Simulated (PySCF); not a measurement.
Isomers of C5H8O2, mass 100.052 u with the commonest isotopes. Level of theory: PBE0/def2-SVPD in PySCF (dipole) on a GFN2-xTB geometry, gas phase. One conformer each, none proved a minimum here; rigid rotors.

Task: Order these by out-of-plane moment Σ m c² = (Ia + Ib − Ic)/2, largest first.
A. `[CH3:1][O:2][C@@H:3]1[CH:4]=[CH:5][O:6][CH2:7]1` with C1–O2–C3–C4 -76°
B. `[CH2:1]=[CH:2][O:3][C:4](=[CH2:5])[CH2:6][OH:7]` with C1–C2–O3–C4 160°, C2–O3–C4–C5 -21°, O3–C4–C6–O7 -53°, C4–C6–O7–H 51°
C. `[CH3:1][O:2]/[CH:3]=[CH:4]/[C:5]([CH3:6])=[O:7]` with C1–O2–C3–C4 0°, C3–C4–C5–C6 0°
D. `[CH3:1][C:2](=[O:3])[C@H:4]1[CH2:5][CH2:6][O:7]1` with C1–C2–C4–C5 -115°
E. `[CH3:1][O:2][C:3]1([CH:4]=[O:5])[CH2:6][CH2:7]1` with C1–O2–C3–C4 -78°, O2–C3–C4–O5 178°
F. `[CH3:1][O:2]/[CH:3]=[CH:4]\[CH2:5][CH:6]=[O:7]` with C1–O2–C3–C4 -171°, C3–C4–C5–C6 -100°, C4–C5–C6–O7 -128°

Result: E (29.86 u·Å²), D (18.98 u·Å²), F (15.90 u·Å²), A (13.65 u·Å²), B (11.74 u·Å²), C (3.18 u·Å²).

Task: Order these by rotational constant A, largest first.
A. `[CH3:1][O:2][C:3]1([CH:4]=[O:5])[CH2:6][CH2:7]1` with C1–O2–C3–C4 -78°, O2–C3–C4–O5 178°
B. `[CH3:1][O:2]/[CH:3]=[CH:4]/[C:5]([CH3:6])=[O:7]` with C1–O2–C3–C4 0°, C3–C4–C5–C6 0°
C. `[CH3:1][C:2](=[O:3])[C@H:4]1[CH2:5][CH2:6][O:7]1` with C1–C2–C4–C5 -115°
D. `[CH2:1]=[CH:2][O:3][C:4](=[CH2:5])[CH2:6][OH:7]` with C1–C2–O3–C4 160°, C2–O3–C4–C5 -21°, O3–C4–C6–O7 -53°, C4–C6–O7–H 51°
E. `[CH3:1]/[CH:2]=[CH:3]\[C:4](=[O:5])[O:6][CH3:7]` with C2–C3–C4–O5 0°, C3–C4–O6–C7 180°
F. `[CH3:1][O:2]/[CH:3]=[CH:4]\[CH2:5][CH:6]=[O:7]` with C1–O2–C3–C4 -171°, C3–C4–C5–C6 -100°, C4–C5–C6–O7 -128°

Result: F (8075 MHz), E (7539 MHz), B (6591 MHz), C (5016 MHz), D (4672 MHz), A (3960 MHz).

Task: Order these by rotational constant B, smallest first.
A. `[CH2:1]=[CH:2][O:3][C:4](=[CH2:5])[CH2:6][OH:7]` with C1–C2–O3–C4 160°, C2–O3–C4–C5 -21°, O3–C4–C6–O7 -53°, C4–C6–O7–H 51°
B. `[CH3:1][O:2][C@@H:3]1[CH:4]=[CH:5][O:6][CH2:7]1` with C1–O2–C3–C4 -76°
C. `[CH3:1][O:2][C:3]1([CH:4]=[O:5])[CH2:6][CH2:7]1` with C1–O2–C3–C4 -78°, O2–C3–C4–O5 178°
D. `[CH3:1][C:2](=[O:3])[C@H:4]1[CH2:5][CH2:6][O:7]1` with C1–C2–C4–C5 -115°
E. `[CH3:1][O:2]/[CH:3]=[CH:4]/[C:5]([CH3:6])=[O:7]` with C1–O2–C3–C4 0°, C3–C4–C5–C6 0°
F. `[CH3:1]/[CH:2]=[CH:3]\[C:4](=[O:5])[O:6][CH3:7]` with C2–C3–C4–O5 0°, C3–C4–O6–C7 180°
G. `[CH3:1][O:2]/[CH:3]=[CH:4]\[CH2:5][CH:6]=[O:7]` with C1–O2–C3–C4 -171°, C3–C4–C5–C6 -100°, C4–C5–C6–O7 -128°

Result: G (1108 MHz), E (1328 MHz), F (1515 MHz), A (1705 MHz), B (1945 MHz), D (2155 MHz), C (2334 MHz).

| SMILES | point group | Ia (u·Å²) | Ib (u·Å²) | Ic (u·Å²) | κ | μa (D) | μb (D) | μc (D) |
| --- | --- | --- | --- | --- | --- | --- | --- | --- |
| C=COC(=C)CO | C1 | 108.17 | 296.41 | 381.09 | -0.77 | 1.30 | 0.97 | 0.43 |
| CO/C=C/C(C)=O | Cs | 76.68 | 380.68 | 450.99 | -0.92 | 3.26 | 1.64 | 0.00 |
| COC1(C=O)CC1 | C1 | 127.62 | 216.48 | 284.38 | -0.49 | 2.44 | 0.66 | 0.63 |
| CO[C@@H]1C=COC1 | C1 | 77.86 | 259.88 | 310.45 | -0.87 | 0.96 | 0.82 | 1.15 |
| CO/C=C\CC=O | C1 | 62.59 | 456.17 | 486.96 | -0.98 | 4.70 | 0.58 | 0.20 |
| C/C=C\C(=O)OC | near Cs | 67.03 | 333.69 | 394.44 | -0.93 | 0.21 | 1.29 | 0.01 |
| CC(=O)[C@H]1CCO1 | C1 | 100.75 | 234.56 | 297.35 | -0.73 | 2.15 | 0.64 | 0.53 |

Timing: 7 timed runs behind this (TDDFT PBE0/def2-SVPD; inputs of 15 atoms) took 19 to 34 s of wall time each (median 31 s), on one thread of various AMD EPYC, Arm Neoverse and Intel Xeon processors. The hosts were shared with other jobs, which can slow a run.
